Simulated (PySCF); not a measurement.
## GeAsH5

GeAsH5 is a small molecule, neutral, singlet. The structure, one conformer, was relaxed in the gas phase by PBE0-D3(BJ)/def2-SVP. No frequency run checks that it is a minimum.

SMILES: [GeH3][AsH2]

```
atom   x (Å)   y (Å)   z (Å)
 Ge1  -0.874  -0.122   0.059
 As2   1.320   0.236  -0.917
  H3  -0.825  -0.279   1.590
  H4  -1.480  -1.394  -0.561
  H5  -1.768   1.080  -0.298
  H6   1.682   1.280   0.136
  H7   1.935  -0.889  -0.090
```

Shieldings: GIAO PBE0/pcSseg-2. Shifts are against computed references at the same level: H TMS (σ 31.24 ppm).

Give the isotropic shieldings and shifts of the distinct atoms.


| atoms | bonded to | σ (ppm) | δ (ppm) |
| --- | --- | --- | --- |
| Ge1 | 1 As + 3 H | 1595.0 | - |
| As2 | 1 Ge + 2 H | 1946.4 | - |
| H3 H4 H5 | 1 Ge | 27.18 | 4.07 |
| H6 H7 | 1 As | 29.19 | 2.06 |

Values are those of this one static structure, with the three H of a rotating XH3 group averaged; atoms that internal rotation interchanges would show their mean in an NMR spectrum.

By CAM-B3LYP/def2-SVPD (TDDFT singlets, Tamm-Dancoff triplets, ionisation by delta-SCF), where does absorption start, and what does vertical ionisation take?

The lowest singlet lies at 6.34 eV (f 0.035), the strongest of the first 6 at 6.48 eV (f 0.319), the lowest triplet at 5.23 eV; vertical ionisation takes 9.67 eV.

Shieldings and excitations lack spin-orbit coupling, which matters at and next to atoms heavier than Zn.

The 2 runs behind this took 37 s in all, one thread each of Arm Neoverse V1 on a shared host, launched as `OMP_NUM_THREADS=1 python cluster_run.py task.json out`.
